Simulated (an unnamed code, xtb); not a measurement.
PBE against PBE0-D3(BJ) for silanone, multiplicity 1. Each level is taken at its own relaxed geometries (xtb for GFN1-xTB; the unnamed code for the rest; where no basis is named, def2-TZVP; correlated levels with the program's default frozen cores; DFT functionals carry a dispersion term only where D3 is named; B3LYP without a tag has the VWN-RPA local term).

The structure compared is the lowest at PBE0-D3(BJ) among those that both levels reach and that pass the checks made (modes over 15 cm⁻¹, clear bonding, no singlet with degenerate open orbitals and, where defined, T1 under 0.022 for singlets or 0.03 for open shells and <S²> within 0.1 of the pure value). Its geometry at PBE:

```xyz
4

Si    -0.0089     0.0339     0.0002
O     -0.3974     1.5194     0.0065
H     -0.9852    -1.0883     0.1739
H      1.3915    -0.4652    -0.1806
```
Charge 0, spin multiplicity 1.

At PBE0-D3(BJ) another end (bonds 1 H–O, 1 H–Si, 1 O–Si; Cs) lies 1.5 kcal/mol lower; it is left out because the other level gives no like end that passes the checks.

```tsv
quantity	GFN1-xTB	B3LYP/6-31G*	HF/STO-3G	PBE	PBE0-D3(BJ)	MP2/6-31G*	PBE − PBE0-D3(BJ)
mean O–Si bond (Å)	1.507	1.532	1.520	1.535	1.516	1.546	+0.020
mean Si–H bond (Å)	1.435	1.488	1.422	1.498	1.486	1.483	+0.012
highest mode (cm⁻¹)	2313	2260	2887	2161	2238	2338	-78
harmonic zero-point energy (kcal/mol)	11.46	11.67	13.73	11.09	11.57	11.94	-0.48
```

From some starts the two end differently, for example:
- positions of Si1 and O2 exchanged: PBE gives lost Si–H, Si–H; formed O–H, O–H (bonds: 2 H–O, 1 O–Si) (C2v minimum); PBE0-D3(BJ) gives lost Si–H; formed O–H (bonds: 1 H–O, 1 H–Si, 1 O–Si) (Cs minimum, -1.5 kcal/mol above the structure compared).

The ab initio and DFT runs are restricted. Only some starts were tried; other isomers or loose complexes may lie lower. Modes are matched by rank, not by symmetry. CCSD(T) was run as well, but none of its ends passes the checks.

PBE0-D3(BJ) is itself an approximate functional, so these are differences between two approximations. Differences are taken before rounding.
Bonds are judged by distance (1.2 times the sum of covalent radii, 1.32 for bridging hydrogen, 1.5 where pieces are held stiffly; atoms across a flat four-ring of two O, N, S or halogen bridges, and doubly bridged s-block atoms, are not joined).
